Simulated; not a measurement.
Reactions of `FC([SiH3])[SiH2]S`.

Program: an electronic-structure code. Geometries: PBE0-D4/def2-TZVP. ΔE: electronic, gas phase. CCSD(T)/CBS is the MP2 limit (def2-TZVPP, def2-QZVPP) plus CCSD(T) − MP2 in def2-TZVPP, frozen cores. Double bonds are as drawn, so ΔE can hold a change between cis and trans. def2 core potentials past Kr. For In, Sn outer-core shells are correlated without core-valence functions, which leaves a few kJ/mol of doubt a bond. Each species was taken in one conformer, which may not be the lowest.

Question: Order these by ΔE at CCSD(T)/CBS, lowest first. (Estimate.)
A. `FC([SiH3])[SiH2]S` + `O=COC[SiH3]` → `FC([SiH3])[SiH2][SiH3]` + `O=COCS`
B. `FC([SiH3])[SiH2]S` + `OCF` → `OC(F)[SiH2]S` + `FC[SiH3]`
C. `FC([SiH3])[SiH2]S` + `C/C=C\F` → `C/C([SiH3])=C\F` + `FC[SiH2]S`
D. `FC([SiH3])[SiH2]S` + `[Cl][SnH2][Cl]` → `[SiH3][SnH]([Cl])[Cl]` + `FC[SiH2]S`
E. `FC([SiH3])[SiH2]S` + `[CH3][Sn][F]` → `F[SiH2]C(F)[SiH3]` + `[CH3][Sn][SH]`
F. `FC([SiH3])[SiH2]S` + `NC(O)O` → `NC(O)O[SiH3]` + `FC[SiH2]S`
G. `FC([SiH3])[SiH2]S` + `FBOCF` → `FCOB[SiH2]S` + `FC(F)[SiH3]`
H. `FC([SiH3])[SiH2]S` + `C[O][In]([OH])[OH]` → `C[O][In]([OH])[O][SiH3]` + `FC[SiH2]S`

Answer: H (-114.3 kJ/mol), F (-93.7 kJ/mol), E (-74.4 kJ/mol), D (-50.5 kJ/mol), C (-16.0 kJ/mol), B (+13.5 kJ/mol), A (+92.2 kJ/mol), G (+227.9 kJ/mol).

Largest T1 diagnostic: 0.017, for `C[O][In]([OH])[OH]`.

Wall times of runs on species here (5 to 14 atoms): PBE0-D4/def2-TZVPP single point (22 runs), 0.9 to 12 s each on 2 to 4 threads, plus one NVIDIA H100 GPU for 2 of the runs; PBE0-D4/def2-TZVP vibrational analysis (11 runs), 22 s to 3 min each on 2 to 4 threads. They ran on various AMD EPYC, Arm Neoverse and Intel Xeon processors (where recorded). Some hosts and some GPUs were shared, and the program was a development build.
